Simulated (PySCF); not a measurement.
# A series of derivatives of C=C([SiH2]F)SC

Parent skeleton `[CH2:1]=[C:2]([SiH2:3][F:4])[S:5][CH3:6]`; one hydrogen on atom 1 is replaced by X. Hydrogens on one atom are averaged.

- geometry from GFN2-xTB
- NMR shieldings at PBE0/pcSseg-1/GIAO
- code: PySCF
- single conformer, no solvent model, no relativistic terms, rapidly exchanging positions averaged

Referencing at the same level of theory: ¹³C (σref 186.93), ²⁹Si (σref 349.16), ¹H (σref 31.72) vs TMS; ¹⁹F (σref 170.95) against CFCl3; CS2 for ³³S (σref 503.73).

Known members:
```
    X     C1     C2   Si3      F4    S5    C6  H(C1)  H(Si3)  H(C6)
  cPr  146.4  134.1  -6.5  -219.4  28.2  19.3   4.90    5.32   2.13
  cBu  148.6  136.0  -8.1  -216.9  21.9  19.2   5.79    5.22   2.20
  nPr  142.7  136.8  -8.5  -216.6  26.4  19.3   5.80    5.24   2.16
SSiH3  143.5  141.7  -8.3  -227.9  58.5  22.9   6.73    5.59   2.43
```

Four more derivatives gave (δ, ppm):
```json
{"compound": "1", "C1": "169.3", "C2": "126.6", "Si3": "-26.6", "F4": "-219.2", "S5": "-58.3", "C6": "20.2", "H(C1)": "7.26", "H(Si3)": "5.08", "H(C6)": "2.10"}
{"compound": "2", "C1": "145.0", "C2": "137.5", "Si3": "-11.6", "F4": "-231.9", "S5": "8.8", "C6": "18.0", "H(C1)": "6.51", "H(Si3)": "5.45", "H(C6)": "2.21"}
{"compound": "3", "C1": "135.5", "C2": "152.8", "Si3": "-5.2", "F4": "-224.1", "S5": "44.8", "C6": "19.8", "H(C1)": "6.02", "H(Si3)": "5.31", "H(C6)": "2.30"}
{"compound": "4", "C1": "143.1", "C2": "138.1", "Si3": "-7.2", "F4": "-207.8", "S5": "49.9", "C6": "20.0", "H(C1)": "6.34", "H(Si3)": "5.34", "H(C6)": "2.26"}
```

Problem. Their substituents are CH3, CHF2, SCH3, isopropenyl. Which is which?

Solution. 1: X = SCH3 (CS/C=C(/[SiH2]F)SC); 2: X = CH3 (C/C=C(/[SiH2]F)SC); 3: X = CHF2 (CS/C(=C/C(F)F)[SiH2]F); 4: X = isopropenyl (C=C(C)/C=C(\[SiH2]F)SC).

Unscaled 19F shifts against computed CFCl3 carry errors that often reach 10 to 50 ppm.

Timing: 8 timed runs behind this (PBE0/pcSseg-1 NMR shielding; inputs of 16 to 23 atoms) needed 61 s to 1.8 min of wall time each (median 1.7 min), on one thread of Arm Neoverse N1 or Intel Xeon at 2.5 GHz. The hosts were shared with other jobs.
